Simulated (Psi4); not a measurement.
CN, charge +1, singlet, at a GFN2-xTB geometry (a state made from the parent by changing its charge). Base run: PBE/cc-pVTZ (Psi4 1.11).

Geometry (Å):
```xyz
2

C      0.0000     0.0000    -0.5934
N      0.0000     0.0000     0.5086
```
Charge +1, spin multiplicity 1.
All else is at Psi4's defaults (density fitting; Cartesian or spherical functions as each basis is defined).

Each row names what was changed in the base input (with any setting that the change needs).

```
change               basis functions     E (Eh)
-------------------  ---------------  ---------
base                              60  -92.08524
basis = 6-31G                     18  -92.02122
basis = def2-SVP                  28  -91.97793
basis = cc-pVDZ                   28  -92.05939
basis = 6-31G**                   30  -92.05351
basis = 6-31+G*                   38  -92.05455
basis = aug-pcseg-1               46  -92.03969
basis = aug-cc-pVDZ               46  -92.06153
basis = pcseg-2                   60  -92.08791
basis = def2-TZVP                 62  -92.08817
basis = aug-cc-pVTZ               92  -92.08580
basis = cc-pVQZ                  110  -92.09216
basis = def2-QZVP                114  -92.09407
```

Totals compare only among sets that treat the same electrons; sets with core potentials leave the core out.
